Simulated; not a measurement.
Consider the ligand exchange at the Si–C bond: `CC[SiH](C)F` + H₂Se → `C[SiH](F)[SeH]` + `CC`.

Calculated with an electronic-structure code (gas phase, PBE0-D4/def2-TZVP geometries, no zero-point term in ΔE). CCSD(T)/CBS is the MP2 limit (def2-TZVPP, def2-QZVPP) plus CCSD(T) − MP2 in def2-TZVPP, frozen cores. This one scheme is used for every species. Functionals use def2-TZVPP. For Se outer-core shells are correlated without core-valence functions, which leaves a few kJ/mol of doubt a bond. Scalar relativity is left out up to krypton. One conformer a species, not always the lowest.

Task: Is it downhill or uphill in electronic energy at CCSD(T)/CBS, and by how much? (Estimate.)

Result: Computed: Downhill: ΔE = -72.3 kJ/mol.

Task: What do these levels give: BLYP-D4, B97M-V, ωB97M-V, PBE0, LC-ωPBE, HF/def2-SVP, CCSD/def2-SVP, CCSD/def2-TZVPP, MP2/def2-QZVPP, SCS-MP2/def2-QZVPP, MP2/CBS(def2), CCSD/CBS(def2)? (Estimate.)

Result: Computed: BLYP-D4 -70.2, B97M-V -70.5, ωB97M-V -68.6, PBE0 -75.0, LC-ωPBE -70.0, HF/def2-SVP -68.4, CCSD/def2-SVP -62.7, CCSD/def2-TZVPP -67.9, MP2/def2-QZVPP -75.5, SCS-MP2/def2-QZVPP -73.4, MP2/CBS(def2) -77.3, CCSD/CBS(def2) -72.0 kJ/mol.

Task: What do rigid-rotor, harmonic-oscillator terms from PBE0-D4/def2-TZVP frequencies (298.15 K, 1 bar) make of the CCSD(T)/CBS value? (Best estimate.)

Result: the program gave: ΔZPE = +10.7 kJ/mol, ΔH = -62.8 kJ/mol, ΔS = -5 J/(mol·K), ΔG = -61.3 kJ/mol.

Largest T1 diagnostic among the species: 0.010.

At CCSD(T), def2-SVP lies +9.6 kJ/mol from the extrapolated value and def2-TZVPP +4.1 kJ/mol. Leaving LDA and LC-ωPBE aside and taking each functional with its dispersion term where it has one, the values, not all of them listed here, spread over 7.1 kJ/mol, from PBE-QIDH to CAM-B3LYP-D4. LDA lies +7.1 kJ/mol from PBE without D4.

Wall-clock times of runs on species here (3 to 14 atoms): BLYP-D4/def2-TZVPP single point (4 runs), 0.5 to 1.8 s each on 2 to 4 threads; CCSD(T)/def2-SVP single point (4 runs), 0.5 to 4.6 s each on 2 to 4 threads; PBE0-D4/def2-TZVP relaxation (4 runs), 2.7 to 21 s each on 2 to 4 threads; CCSD(T)/def2-QZVPP single point (2 runs), 7.5 s to 4.8 min each on 2 threads. They ran on various AMD EPYC and Arm Neoverse processors (where recorded). Some hosts were shared, and the program was a development build.
